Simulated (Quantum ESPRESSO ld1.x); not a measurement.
Species: the americium ion Am9+. Configuration: [Hg] 5f3 6p3. Method: Dirac Kohn-Sham, LDA (Slater exchange, Perdew-Zunger correlation), spin-unpolarised, spherical densities, point nucleus; open shells fill j = l - 1/2 first; computed with ld1.x of Quantum ESPRESSO 7.5.

Unscreened Slater integrals over Kohn-Sham orbitals (hartree). Large and small components are both included. Empty in this configuration: 5f7/2.

\begin{tabular}{lr}
integral & value \\ \hline
F0(5f5/2,5f5/2) & 0.86153 \\
F2(5f5/2,5f5/2) & 0.44371 \\
F4(5f5/2,5f5/2) & 0.29524 \\
F0(5f5/2,6p3/2) & 0.67552 \\
F2(5f5/2,6p3/2) & 0.29845 \\
G2(5f5/2,6p3/2) & 0.16303 \\
G4(5f5/2,6p3/2) & 0.12916 \\
F0(5f5/2,6p1/2) & 0.72691 \\
G2(5f5/2,6p1/2) & 0.22712 \\
F0(5f5/2,6s1/2) & 0.76137 \\
G3(5f5/2,6s1/2) & 0.22693 \\
F0(5f5/2,5f7/2) & 0.85519 \\
F2(5f5/2,5f7/2) & 0.44058 \\
F4(5f5/2,5f7/2) & 0.29316 \\
G2(5f5/2,5f7/2) & 0.43996 \\
G4(5f5/2,5f7/2) & 0.29281 \\
G6(5f5/2,5f7/2) & 0.21701 \\
F0(6p3/2,6p3/2) & 0.59440 \\
F2(6p3/2,6p3/2) & 0.32890 \\
F0(6p3/2,6p1/2) & 0.62230 \\
G2(6p3/2,6p1/2) & 0.32315 \\
F0(6p3/2,6s1/2) & 0.63927 \\
G1(6p3/2,6s1/2) & 0.38810 \\
F0(6p3/2,5f7/2) & 0.67300 \\
F2(6p3/2,5f7/2) & 0.30070 \\
G2(6p3/2,5f7/2) & 0.16861 \\
G4(6p3/2,5f7/2) & 0.13284 \\
F0(6p1/2,6p1/2) & 0.65747 \\
F0(6p1/2,6s1/2) & 0.67924 \\
G1(6p1/2,6s1/2) & 0.47228 \\
F0(6p1/2,5f7/2) & 0.72369 \\
G4(6p1/2,5f7/2) & 0.17606 \\
F0(6s1/2,6s1/2) & 0.70433 \\
F0(6s1/2,5f7/2) & 0.75759 \\
G3(6s1/2,5f7/2) & 0.23145 \\
F0(5f7/2,5f7/2) & 0.84902 \\
F2(5f7/2,5f7/2) & 0.43771 \\
F4(5f7/2,5f7/2) & 0.29130 \\
F6(5f7/2,5f7/2) & 0.21589 \\
\end{tabular}

Run time: the calculation behind this took 0.88 s on one thread (processor not recorded).
